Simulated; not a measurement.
The numbers below are computed, except where a source is named.
All-electron atom: the mendelevium ion Md2+ in [Rn] 5f13. Code: a radial shooting solver on a logarithmic mesh with Libxc functionals. Model: scalar-relativistic Kohn-Sham, r2SCAN, spin-unpolarised, spherical densities, finite nucleus; meta-GGA in the generalised Kohn-Sham scheme; Fermi nuclear charge, rms radius 5.89 fm (estimated from 0.836 A^(1/3) + 0.57 fm).

Unscreened Slater integrals over Kohn-Sham orbitals (cm^-1).

integral    value
F0(5f,5f)  187520
F2(5f,5f)   91846
F4(5f,5f)   59691
F6(5f,5f)   43748
F0(5f,6p)  143980
F2(5f,6p)   61432
G2(5f,6p)   39137
G4(5f,6p)   28827
F0(5f,6s)  169560
G3(5f,6s)   51202
F0(5f,5d)  218920
F2(5f,5d)  104440
F4(5f,5d)   67675
G1(5f,5d)  125520
G3(5f,5d)   77670
G5(5f,5d)   55497
F0(6p,6p)  126110
F2(6p,6p)   68782
F0(6p,6s)  139280
G1(6p,6s)   84234
F0(6p,5d)  155130
F2(6p,5d)   49344
G1(6p,5d)   13575
G3(6p,5d)   13040
F0(6s,6s)  159880
F0(6s,5d)  189000
G2(6s,5d)   31807
F0(5d,5d)  270070
F2(5d,5d)  142710
F4(5d,5d)   97424

Derived for the open shells (J is the average intra-shell exchange parameter used in DFT+U). 5f: F4/F2 = 0.650, F6/F2 = 0.476, J = (286 F2 + 195 F4 + 250 F6)/6435 = 7590 cm^-1.

Time and hardware: the calculation behind this needed 0.15 s of wall time on one thread of AMD EPYC 7R43. The host was shared, so the time is rough.
